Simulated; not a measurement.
Program: an electronic-structure code.

The input (input.yaml):

```yaml
crystal:
  periodic: [false, false, false]
  atoms:
    - { symbol: Ge, position_ang: [0.65771, 0.163438, -0.12318] }
    - { symbol: F, position_ang: [0.016817, -0.21627, 1.466455] }
    - { symbol: H, position_ang: [2.17047, 0.062282, 0.045372] }
    - { symbol: H, position_ang: [0.194494, 1.576127, -0.440463] }
    - { symbol: H, position_ang: [0.104544, -0.894063, -1.066256] }
    - { symbol: O, position_ang: [-2.511994, 0.084176, 0.509905] }
    - { symbol: Si, position_ang: [-3.678913, -1.03328, 0.227342] }
    - { symbol: H, position_ang: [-3.099784, -2.36765, -0.023951] }
    - { symbol: H, position_ang: [-4.616956, -1.149691, 1.360257] }
    - { symbol: H, position_ang: [-4.406453, -0.582842, -0.967358] }
    - { symbol: H, position_ang: [-1.879034, -0.075026, 1.211178] }
basis:
  gaussian: { orbitals: def2-mTZVP }
hamiltonian:
  xc: { name: BHLYP }
  dispersion: d4
neb:
  order_check: false
  images: 7
  f_tol: 0.05
  max_iterations: 8
  final_atoms:
    - { symbol: H, position_ang: [-1.34737221, 0.20772177, 1.97875048] }
    - { symbol: H, position_ang: [-3.7346325, -0.27608071, -0.96556863] }
    - { symbol: H, position_ang: [-3.84895917, -1.0759097, 1.30788888] }
    - { symbol: H, position_ang: [-2.850043, -2.43107866, -0.42260491] }
    - { symbol: Si, position_ang: [-3.05084336, -1.06040522, 0.07682968] }
    - { symbol: O, position_ang: [-1.59616889, -0.37447823, 0.43937355] }
    - { symbol: H, position_ang: [-0.36788755, -0.77557577, -1.89791041] }
    - { symbol: H, position_ang: [-0.05689929, 1.45297088, -0.74716258] }
    - { symbol: H, position_ang: [1.03771863, -0.62670083, 0.20211517] }
    - { symbol: F, position_ang: [-1.08987404, 0.58382943, 2.79590942] }
    - { symbol: Ge, position_ang: [-0.14413762, -0.05709195, -0.56831967] }
  initial_path: idpp
```

Run as:

```bash
$ dft run input.yaml --threads 4 --pin off --max-ram 5120MiB --backend cpu --events-out ev --progress --plain --runs-dir out
```

What happens when this is run?

The program refused the input.

```
Error: 6 input errors — fix all and re-run
  1. invalid value for `neb.final_atoms`: atom 0 is H but atom 0 of crystal.atoms is Ge — the final endpoint must list the same atoms in the same order
  2. invalid value for `neb.final_atoms`: atom 1 is H but atom 1 of crystal.atoms is F — the final endpoint must list the same atoms in the same order
  3. invalid value for `neb.final_atoms`: atom 4 is Si but atom 4 of crystal.atoms is H — the final endpoint must list the same atoms in the same order
  4. invalid value for `neb.final_atoms`: atom 6 is H but atom 6 of crystal.atoms is Si — the final endpoint must list the same atoms in the same order
  5. invalid value for `neb.final_atoms`: atom 9 is F but atom 9 of crystal.atoms is H — the final endpoint must list the same atoms in the same order
  6. invalid value for `neb.final_atoms`: atom 10 is Ge but atom 10 of crystal.atoms is H — the final endpoint must list the same atoms in the same order
```

Time and hardware: the BHLYP-D4/def2-mTZVP path search behind this (11 atoms in its input) lasted 0.02 s of wall time on 4 threads of Arm Neoverse V2. The host was shared with other jobs. The program was a development build.
